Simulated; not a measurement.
Exchange energies: the exact (Fock) value of the Kohn-Sham orbitals and density-functional approximations, as 100 (|E| - |E exact|)/|E exact|, negative where the magnitude is too small. Species: Mn2+ [Ar] 3d5; Rf4+ [Rn] 5f14; Ba+ [Xe] 6s1; In+ [Kr] 4d10 5s2. Method: non-relativistic Kohn-Sham, PBE, spin-polarised, spherical densities, point nucleus; computed with a radial shooting solver on a logarithmic mesh with Libxc functionals. Every spin shell is full or empty, so the densities are truly spherical. Functionals are evaluated on that one density, not self-consistently.

\begin{tabular}{lrrrr}
functional & Mn2+ & Rf4+ & Ba+ & In+ \\ \hline
exact (hartree) & -50.6279 & -527.127 & -188.965 & -153.542 \\
LDA & -6.54 & -3.36 & -4.65 & -4.87 \\
B88 & +0.13 & +0.07 & +0.02 & +0.05 \\
PBE & -0.39 & -0.32 & -0.42 & -0.40 \\
revPBE & -0.10 & -0.25 & -0.30 & -0.26 \\
RPBE & 0.00 & -0.22 & -0.25 & -0.21 \\
PW86 & +0.35 & -0.46 & -0.24 & -0.15 \\
OPTX & +0.56 & +2.22 & +1.33 & +1.23 \\
WC & -1.15 & -0.54 & -0.82 & -0.85 \\
G96 & +0.32 & +0.49 & +0.36 & +0.36 \\
APBE & +0.59 & +0.20 & +0.28 & +0.34 \\
TPSS & +0.16 & -0.47 & -0.33 & -0.26 \\
revTPSS & -0.57 & -0.87 & -0.94 & -0.90 \\
SCAN & +0.33 & 0.00 & +0.13 & +0.19 \\
Tao-Mo & -0.35 & -0.81 & -0.83 & -0.78 \\
MVS & -0.01 & +0.04 & +0.04 & +0.08 \\
\end{tabular}

Timing: 4 timed runs behind this took 0.19 to 0.41 s of wall time each, on one thread (processor not recorded).
